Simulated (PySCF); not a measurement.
Structure from 2D NMR

Compound of formula C$_{8}$H$_{14}$OSi. Correlations simulated from computed shifts and the bond graph:

HSQC (one-bond C–H):
```csv
δH,δC
7.58,148.3
7.12,130.3
1.30,32.7
```

HMBC (two and three bonds, from the bond graph):
```csv
δH,δC
7.58,"153.8, 143.9, 130.3, 32.0"
7.12,"153.8, 148.3, 143.9, 32.0"
4.44,"153.8, 130.3"
1.30,"143.9, 32.7, 32.0"
```

Carbons without hydrogens: δ 153.8, 143.9, 32.0.

[PySCF 2.14: GFN2-xTB structure; GIAO PBE0/pcSseg-1 shieldings; no solvent model; fast rotation and ring inversion assumed for equivalent nuclei; single conformer; no relativistic terms]

δ = σ(ref) − σ, references computed at the same level: TMS for $^{1}$H (σref 31.72) and $^{13}$C (σref 186.93).

Exchangeable hydrogens are left out of these lists.

Q: Work out the connectivity.

A: SMILES CC(C)(C)c1coc([SiH3])c1.

Atoms are numbered as in `[CH3:1][C:2]([CH3:3])([CH3:4])[c:5]1[cH:6][o:7][c:8]([SiH3:9])[cH:10]1`. Each H is labelled by its parent atom.

- δC 153.8 is C8, a substituted aromatic carbon next to the ring oxygen.
- δC 148.3 is C6, an aromatic CH next to the ring oxygen (δH 7.58).
- δC 143.9 is C5, a substituted aromatic carbon.
- δC 130.3 is C10, an aromatic CH (δH 7.12).
- δC 32.7 is C1/C3/C4, a methyl carbon (δH 1.30).
- δC 32.0 is C2, a quaternary sp3 carbon on an aromatic ring.
- HMBC from δH 7.58 reaches the proton-free carbons C8, C5, C2.
- HMBC from δH 7.12 reaches the proton-free carbons C8, C5, C2.
- HMBC from δH 4.44 reaches the proton-free carbon C8.
- HMBC from δH 1.30 reaches the proton-free carbons C5, C2.

This is the structure that produced the data.

Shifts are as computed. Against solution values, carbons near 30 ppm lie about +3 ppm off and those near 130 ppm about +5 ppm. Of 1211 compounds with measured shifts, 218 miss one by over three times the rms of a fit or turn the order of signals round; such compounds aren't used in these exercises.

The PBE0/pcSseg-1 NMR shielding run behind this (24 atoms in its input) took 2.1 min of wall time on one thread of Arm Neoverse N1, with a peak memory of 1.2 GiB. The host was shared with other jobs, which can slow a run.
